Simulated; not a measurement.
Input (HF/3-21G): The .json file is the Basis Set Exchange's 3-21G.

Input:
```yaml
crystal:
  periodic: [false, false, false]
  atoms:
    - {symbol: C, position_ang: [-0.00058269, -0.00155657, 1.01211334]}
    - {symbol: C, position_ang: [0.00058269, 0.00155657, -1.01211334]}
    - {symbol: H, position_ang: [1.06455076, 0.00243902, 1.15995618]}
    - {symbol: H, position_ang: [-0.53693375, 0.91861110, 1.16044319]}
    - {symbol: H, position_ang: [-0.52961937, -0.92639910, 1.15760988]}
    - {symbol: H, position_ang: [0.52961937, 0.92639910, -1.15760988]}
    - {symbol: H, position_ang: [-1.06455076, -0.00243902, -1.15995618]}
    - {symbol: H, position_ang: [0.53693375, -0.91861110, -1.16044319]}
basis:
  gaussian:
    orbitals: 3-21G.json
hamiltonian:
  xc: {name: HF}
total_charge: 1
magnetization: {spin_polarized: true, initial_magnetization: 1}
phonons: {temperatures: {t_min: 298.15, t_max: 298.15, t_step: 100}}
```

Output:

```
Functional definition: HF
integrals: 0.00 GiB planned
408 factors; integrals over basis functions are off by at most 6.1e-4 eV
mean field: 0.06 GiB planned
mean field evaluation 1: about -2132.9558 eV, gradient 1.2e1 eV
mean field evaluation 2: about -2133.0455 eV, gradient 1.2e1 eV
mean field evaluation 4: about -2133.8451 eV, gradient 8.1e-1 eV
mean field evaluation 8: about -2133.8505 eV, gradient 1.4e-3 eV
mean field -2133.85048357 eV, -78.4175588952 hartree, gradient 2.6e-5 eV, S^2 0.757346; 0 other end points of the search recorded, 0 dependent functions left out
the calculation of the forces begins
reference -2133.85048357 eV, -78.4175588952 hartree; 9, 8 occupied and 21, 22 virtual orbitals, 408 factors
these checks for a lower state are left out or cut short: stability, starts, cluster_reference, orbital_swaps, neighbouring_geometries, increment
integrals: 0.00 GiB planned
408 factors; integrals over basis functions are off by at most 6.1e-4 eV
mean field: 0.06 GiB planned
mean field evaluation 16: about -2133.8503 eV, gradient 2.1e-6 eV
mean field -2133.85027620 eV, -78.4175512745 hartree, gradient 2.1e-6 eV, S^2 0.757346; 0 other end points of the search recorded, 0 dependent functions left out
the calculation of the forces begins
reference -2133.85027620 eV, -78.4175512745 hartree; 9, 8 occupied and 21, 22 virtual orbitals, 408 factors
these checks for a lower state are left out or cut short: stability, starts, cluster_reference, orbital_swaps, neighbouring_geometries, increment
integrals: 0.00 GiB planned
408 factors; integrals over basis functions are off by at most 6.1e-4 eV
mean field: 0.06 GiB planned
mean field -2133.85027741 eV, -78.4175513193 hartree, gradient 2.2e-6 eV, S^2 0.757346; 0 other end points of the search recorded, 0 dependent functions left out
the calculation of the forces begins
reference -2133.85027741 eV, -78.4175513193 hartree; 9, 8 occupied and 21, 22 virtual orbitals, 408 factors
these checks for a lower state are left out or cut short: stability, starts, cluster_reference, orbital_swaps, neighbouring_geometries, increment
integrals: 0.00 GiB planned
408 factors; integrals over basis functions are off by at most 6.1e-4 eV
mean field: 0.06 GiB planned
mean field -2133.85034904 eV, -78.4175539515 hartree, gradient 3.1e-6 eV, S^2 0.757357; 0 other end points of the search recorded, 0 dependent functions left out
the calculation of the forces begins
reference -2133.85034904 eV, -78.4175539515 hartree; 9, 8 occupied and 21, 22 virtual orbitals, 408 factors
these checks for a lower state are left out or cut short: stability, starts, cluster_reference, orbital_swaps, neighbouring_geometries, increment
integrals: 0.00 GiB planned
408 factors; integrals over basis functions are off by at most 6.1e-4 eV
mean field: 0.06 GiB planned
mean field evaluation 32: about -2133.7532 eV, gradient 2.4e-1 eV
mean field -2133.85034771 eV, -78.4175539027 hartree, gradient 3.1e-6 eV, S^2 0.757335; 0 other end points of the search recorded, 0 dependent functions left out
the calculation of the forces begins
reference -2133.85034771 eV, -78.4175539027 hartree; 9, 8 occupied and 21, 22 virtual orbitals, 408 factors
these checks for a lower state are left out or cut short: stability, starts, cluster_reference, orbital_swaps, neighbouring_geometries, increment
integrals: 0.00 GiB planned
408 factors; integrals over basis functions are off by at most 6.1e-4 eV
mean field: 0.06 GiB planned
mean field -2133.85035962 eV, -78.4175543402 hartree, gradient 1.8e-6 eV, S^2 0.757354; 0 other end points of the search recorded, 0 dependent functions left out
the calculation of the forces begins
reference -2133.85035962 eV, -78.4175543402 hartree; 9, 8 occupied and 21, 22 virtual orbitals, 408 factors
these checks for a lower state are left out or cut short: stability, starts, cluster_reference, orbital_swaps, neighbouring_geometries, increment
integrals: 0.00 GiB planned
408 factors; integrals over basis functions are off by at most 6.1e-4 eV
mean field: 0.06 GiB planned
mean field -2133.85036986 eV, -78.4175547165 hartree, gradient 1.9e-6 eV, S^2 0.757338; 0 other end points of the search recorded, 0 dependent functions left out
the calculation of the forces begins
reference -2133.85036986 eV, -78.4175547165 hartree; 9, 8 occupied and 21, 22 virtual orbitals, 408 factors
these checks for a lower state are left out or cut short: stability, starts, cluster_reference, orbital_swaps, neighbouring_geometries, increment
integrals: 0.00 GiB planned
408 factors; integrals over basis functions are off by at most 6.1e-4 eV
mean field: 0.06 GiB planned
mean field -2133.85046802 eV, -78.4175583240 hartree, gradient 1.4e-6 eV, S^2 0.757338; 0 other end points of the search recorded, 0 dependent functions left out
the calculation of the forces begins
reference -2133.85046802 eV, -78.4175583240 hartree; 9, 8 occupied and 21, 22 virtual orbitals, 408 factors
these checks for a lower state are left out or cut short: stability, starts, cluster_reference, orbital_swaps, neighbouring_geometries, increment
integrals: 0.00 GiB planned
408 factors; integrals over basis functions are off by at most 6.1e-4 eV
mean field: 0.06 GiB planned
mean field -2133.85047084 eV, -78.4175584274 hartree, gradient 1.2e-6 eV, S^2 0.757354; 0 other end points of the search recorded, 0 dependent functions left out
the calculation of the forces begins
reference -2133.85047084 eV, -78.4175584274 hartree; 9, 8 occupied and 21, 22 virtual orbitals, 408 factors
these checks for a lower state are left out or cut short: stability, starts, cluster_reference, orbital_swaps, neighbouring_geometries, increment
integrals: 0.00 GiB planned
408 factors; integrals over basis functions are off by at most 6.1e-4 eV
mean field: 0.06 GiB planned
mean field evaluation 64: about -2133.7534 eV, gradient 2.1e-1 eV
mean field -2133.85044412 eV, -78.4175574455 hartree, gradient 2.1e-6 eV, S^2 0.757342; 0 other end points of the search recorded, 0 dependent functions left out
the calculation of the forces begins
reference -2133.85044412 eV, -78.4175574455 hartree; 9, 8 occupied and 21, 22 virtual orbitals, 408 factors
these checks for a lower state are left out or cut short: stability, starts, cluster_reference, orbital_swaps, neighbouring_geometries, increment
integrals: 0.00 GiB planned
408 factors; integrals over basis functions are off by at most 6.1e-4 eV
mean field: 0.06 GiB planned
mean field -2133.85043839 eV, -78.4175572350 hartree, gradient 2.0e-6 eV, S^2 0.757350; 0 other end points of the search recorded, 0 dependent functions left out
the calculation of the forces begins
reference -2133.85043839 eV, -78.4175572350 hartree; 9, 8 occupied and 21, 22 virtual orbitals, 408 factors
these checks for a lower state are left out or cut short: stability, starts, cluster_reference, orbital_swaps, neighbouring_geometries, increment
integrals: 0.00 GiB planned
408 factors; integrals over basis functions are off by at most 6.1e-4 eV
mean field: 0.06 GiB planned
mean field -2133.85038616 eV, -78.4175553155 hartree, gradient 1.6e-6 eV, S^2 0.757353; 0 other end points of the search recorded, 0 dependent functions left out
the calculation of the forces begins
reference -2133.85038616 eV, -78.4175553155 hartree; 9, 8 occupied and 21, 22 virtual orbitals, 408 factors
these checks for a lower state are left out or cut short: stability, starts, cluster_reference, orbital_swaps, neighbouring_geometries, increment
integrals: 0.00 GiB planned
408 factors; integrals over basis functions are off by at most 6.1e-4 eV
mean field: 0.06 GiB planned
mean field -2133.85039533 eV, -78.4175556527 hartree, gradient 1.6e-6 eV, S^2 0.757339; 0 other end points of the search recorded, 0 dependent functions left out
the calculation of the forces begins
reference -2133.85039533 eV, -78.4175556527 hartree; 9, 8 occupied and 21, 22 virtual orbitals, 408 factors
these checks for a lower state are left out or cut short: stability, starts, cluster_reference, orbital_swaps, neighbouring_geometries, increment
integrals: 0.00 GiB planned
408 factors; integrals over basis functions are off by at most 6.1e-4 eV
mean field: 0.06 GiB planned
mean field -2133.85046961 eV, -78.4175583824 hartree, gradient 1.9e-6 eV, S^2 0.757335; 0 other end points of the search recorded, 0 dependent functions left out
the calculation of the forces begins
reference -2133.85046961 eV, -78.4175583824 hartree; 9, 8 occupied and 21, 22 virtual orbitals, 408 factors
these checks for a lower state are left out or cut short: stability, starts, cluster_reference, orbital_swaps, neighbouring_geometries, increment
integrals: 0.00 GiB planned
408 factors; integrals over basis functions are off by at most 6.1e-4 eV
mean field: 0.06 GiB planned
mean field evaluation 96: about -2133.8505 eV, gradient 2.6e-5 eV
mean field -2133.85047359 eV, -78.4175585285 hartree, gradient 1.7e-6 eV, S^2 0.757357; 0 other end points of the search recorded, 0 dependent functions left out
the calculation of the forces begins
reference -2133.85047359 eV, -78.4175585285 hartree; 9, 8 occupied and 21, 22 virtual orbitals, 408 factors
Total energy: -2133.85048357 eV, -78.4175588952 hartree
Atom 0 at    -0.000583    -0.001557     1.012113 Å, force    -0.000001    -0.000001     0.000442 eV/Å
Atom 1 at     0.000583     0.001557    -1.012113 Å, force     0.000001     0.000001    -0.000442 eV/Å
Atom 2 at     1.064551     0.002439     1.159956 Å, force    -0.002277    -0.000008    -0.000784 eV/Å
Atom 3 at    -0.536934     0.918611     1.160443 Å, force     0.001147    -0.001967    -0.000785 eV/Å
Atom 4 at    -0.529619    -0.926399     1.157610 Å, force     0.001132     0.001978    -0.000779 eV/Å
Atom 5 at     0.529619     0.926399    -1.157610 Å, force    -0.001132    -0.001978     0.000779 eV/Å
Atom 6 at    -1.064551    -0.002439    -1.159956 Å, force     0.002277     0.000008     0.000784 eV/Å
Atom 7 at     0.536934    -0.918611    -1.160443 Å, force    -0.001147     0.001967     0.000785 eV/Å
Dipole moment:     0.000000     0.000000     0.000000 e Å
Vibrations: 200.21 490.51 696.59 696.59 719.70 719.71 1342.40 1402.70 1532.05 1532.06 1544.95 1544.97 3230.85 3241.27 3407.99 3408.01 3421.12 3421.14 cm⁻¹, zero-point energy 2.018019 eV
```

The blocks after the first are displaced geometries, from whose forces the wavenumbers follow.

The dipole moment of an ion depends on the origin.
